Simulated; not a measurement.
Someone meant to run HF/def2-SVP on ClTl (SMILES [Cl][Tl]), singlet, at a GFN2-xTB geometry (such geometries of metal compounds can be far from the true shape) (core potentials on Tl).

Here is a job for the program.
Input:
```yaml
crystal:
  periodic: [false, false, false]
  atoms:
    - {symbol: Tl, position: [-0.00000000, -0.00000000, -0.44980442]}
    - {symbol: Cl, position_ang: [0.00000000, 0.00000000, 2.14318575]}
basis:
  gaussian:
    orbitals: def2-SVP
hamiltonian:
  xc: hf
```

Output, abridged:

```
Error: invalid value for `crystal.atoms`: an atom of a molecule in open space has symbol and position_ang alone
```

Why isn't this the intended calculation, and what should change?

position was typed without its unit. The program stops before any SCF cycle: `Error: invalid value for 'crystal.atoms': an atom of a molecule in open space has symbol and position_ang alone`. Mend: position_ang.
```diff
   atoms:
-    - {symbol: Tl, position: [-0.00000000, -0.00000000, -0.44980442]}
+    - {symbol: Tl, position_ang: [-0.00000000, -0.00000000, -0.44980442]}
```
The mended run converges to -630.94589 Eh.
